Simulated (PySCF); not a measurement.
# One change to the structure, seen by NMR

Starting compound: SMILES C=C(C#N)[Si](C)(C)Cl, C$_{5}$H$_{8}$ClNSi.

$^{1}$H NMR (400 MHz, computed): δ 7.05 (br s, 1H), 6.85 (br s, 1H), 0.60 (s, 6H). $^{13}$C{$^{1}$H} NMR (computed): δ 157.0 (CH2), 129.2 (C), 123.0 (C), 3.5 (CH3).

PySCF 2.14.0 with density-fitted response routines calculation with shieldings: GIAO PBE0/pcSseg-1 and geometry from GFN2-xTB; a single conformation, fast rotation and ring inversion assumed for equivalent nuclei, in vacuum, non-relativistic Hamiltonian.

References, each an isolated molecule treated in the same way: $^{1}$H and $^{13}$C vs TMS. Splittings of carbon signals by F and P are missing where no couplings were computed. Where no couplings were computed, multiplicities follow the n + 1 count of equivalent neighbours, and m marks all less simple cases (inequivalent or close neighbours, rings, F or P nearby). Shifts are as computed. Against solution values, carbons near 30 ppm lie about +3 ppm off and those near 130 ppm about +5 ppm. Of 1309 compounds with measured shifts, 239 miss one by over three times the rms of a fit or turn the order of signals round; such compounds aren't used in these exercises.

Task: What are the spectra after this edit: terminal Cl group replaced by H, giving `C=C(C#N)[SiH](C)C`?

Result: $^{1}$H NMR (400 MHz, computed): δ 6.84 (br s, 1H), 6.63 (br s, 1H), 4.58 (sept, 1H), 0.38 (d, 6H). $^{13}$C{$^{1}$H} NMR (computed): δ 153.9 (CH2), 131.3 (C), 123.7 (C), -3.2 (CH3).

Task: What are the spectra after this edit: ring closed by a new C-C bond, giving `C[Si@]1(Cl)CC=C1C#N`?

Result: $^{1}$H NMR (400 MHz, computed): δ 7.72 (m, 1H), 2.25 (m, 1H), 2.12 (m, 1H), 0.76 (s, 3H). $^{13}$C{$^{1}$H} NMR (computed): δ 172.5 (CH), 132.7 (C), 119.7 (C), 34.6 (CH2), 4.2 (CH3).

Task: What are the spectra after this edit: C replaced by Si, giving `C=C(C#N)[Si@](C)([SiH3])Cl`?

Result: $^{1}$H NMR (400 MHz, computed): δ 7.13 (br s, 1H), 6.88 (br s, 1H), 3.59 (s, 3H), 0.82 (s, 3H). $^{13}$C{$^{1}$H} NMR (computed): δ 156.9 (CH2), 129.3 (C), 122.9 (C), 6.1 (CH3).

Task: What are the spectra after this edit: Cl replaced by F, giving `C=C(C#N)[Si](C)(C)F`?

Result: $^{1}$H NMR (400 MHz, computed): δ 7.05 (m, 1H), 6.83 (m, 1H), 0.49 (m, 6H). $^{13}$C{$^{1}$H} NMR (computed): δ 156.6 (CH2), 128.3 (C), 122.9 (C), 0.2 (CH3).

Task: What are the spectra after this edit: H2 added to a C-C multiple bond, giving `C[C@H](C#N)[Si](C)(C)Cl`?

Result: $^{1}$H NMR (400 MHz, computed): δ 1.78 (q, 1H), 1.41 (d, 3H), 0.58 (s, 3H), 0.52 (s, 3H). $^{13}$C{$^{1}$H} NMR (computed): δ 125.9 (C), 15.4 (CH), 14.1 (CH3), 2.7 (CH3), -0.4 (CH3).

Time and hardware: 6 timed runs behind this (PBE0/pcSseg-1 NMR shielding; inputs of 14 to 18 atoms) took 39 to 67 s of wall time each (median 61 s), on one thread of Arm Neoverse N1 or Intel Xeon at 2.7 GHz. The hosts were shared, so the times are rough.
